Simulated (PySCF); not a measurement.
PySCF 2.14 output of an unrestricted TPSSh calculation on a single atom or ion in aug-cc-pwCVTZ-DK3 with one added diffuse shell each of s, d, f type (12s10p9d6f1g, 138 functions), with scalar relativity by spin-free X2C-1e:

```
SCF conv_tol = 1e-09
number electrons alpha = 43  beta = 43
    V. N. Staroverov, G. E. Scuseria, J. Tao, and J. P. Perdew.,  J. Chem. Phys. 119, 12129 (2003)
cycle= 1 E= -23558.8910612757  delta_E= -0.0142  |g|= 0.187  |ddm|= 1.18
cycle= 2 E= -23558.891769986  delta_E= -0.000709  |g|= 0.114  |ddm|= 0.281
cycle= 3 E= -23558.8923020755  delta_E= -0.000532  |g|= 0.0132  |ddm|= 0.0895
cycle= 4 E= -23558.8923257484  delta_E= -2.37e-05  |g|= 0.000997  |ddm|= 0.0152
cycle= 5 E= -23558.892326126  delta_E= -3.78e-07  |g|= 9.75e-05  |ddm|= 0.00232
cycle= 6 E= -23558.8923261294  delta_E= -3.41e-09  |g|= 2.05e-06  |ddm|= 0.000281
cycle= 7 E= -23558.8923261294  delta_E= -1.09e-11  |g|= 1.61e-08  |ddm|= 7.99e-06
converged SCF energy = -23558.8923261294  <S^2> = -5.6843419e-14  2S+1 = 1
```

The run itself started from symmetry-adapted Hartree-Fock orbitals and held the occupation by maximum overlap, on a logarithmic radial grid, so the iterations belong to that start.

Question: Which element, charge and spin multiplicity is this?

Answer: Rn (radon, neutral), multiplicity 1; the state was [Rn], closed-shell 1S.

Spin-orbit coupling, which splits the p, d and f shells strongly at this Z, is absent.
